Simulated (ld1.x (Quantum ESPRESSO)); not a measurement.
**Plane-wave convergence, PAW potential for hydrogen (H)**

* Element: hydrogen
* Generator: ld1.x (Quantum ESPRESSO) 7.5
* Type: PAW
* Functional: PBE
* Relativity: scalar-relativistic
* Frozen core: none
* Valence charge: 1
* Reference configuration: 1s1
* Partial waves: 1s (bound): rcut 1.15, rcutus 1.40 bohr; 1s channel at -0.15 Ry: rcut 1.15, rcutus 1.40 bohr; 2p channel at -0.1 Ry: rcut 1.15, rcutus 1.50 bohr
* Local potential: all-electron potential smoothed inside 1.30 bohr (lloc = -1)
* Core correction: none
* Augmentation charge: BESSEL, radius 1.20 bohr

The pseudo-atom Hamiltonian at the reference potential is diagonalised in spherical Bessel functions j_l(qr) that vanish at 20 bohr, with q² up to the cutoff. All-electron valence levels (Ry): 1s -0.4772.

How do the lowest levels (Ry) of each channel move with the cutoff, and are there ghosts?

```json
{"cutoff (Ry)": "8", "s #1": "-0.4521", "p #1": "0.0294", "d #1": "0.0773", "f #1": "0.1194", "Σ f·Δε (mRy)": "25.1"}
{"cutoff (Ry)": "10", "s #1": "-0.4630", "p #1": "0.0294", "d #1": "0.0773", "f #1": "0.1194", "Σ f·Δε (mRy)": "14.2"}
{"cutoff (Ry)": "15", "s #1": "-0.4734", "p #1": "0.0294", "d #1": "0.0773", "f #1": "0.1194", "Σ f·Δε (mRy)": "3.8"}
{"cutoff (Ry)": "18", "s #1": "-0.4761", "p #1": "0.0294", "d #1": "0.0773", "f #1": "0.1194", "Σ f·Δε (mRy)": "1.1"}
{"cutoff (Ry)": "25", "s #1": "-0.4771", "p #1": "0.0294", "d #1": "0.0773", "f #1": "0.1194", "Σ f·Δε (mRy)": "0.2"}
{"cutoff (Ry)": "30", "s #1": "-0.4772", "p #1": "0.0294", "d #1": "0.0773", "f #1": "0.1194", "Σ f·Δε (mRy)": "0.0"}
{"cutoff (Ry)": "400", "s #1": "-0.4772", "p #1": "0.0294", "d #1": "0.0773", "f #1": "0.1194", "Σ f·Δε (mRy)": "0.0"}
```

Result: no extra level below or beside the all-electron valence levels (s, p, d, f tested); 10 mRy is reached at 12 Ry and 1 mRy at 21 Ry.

Run time: the run behind this took 0.33 s of wall time on one thread (processor not recorded).
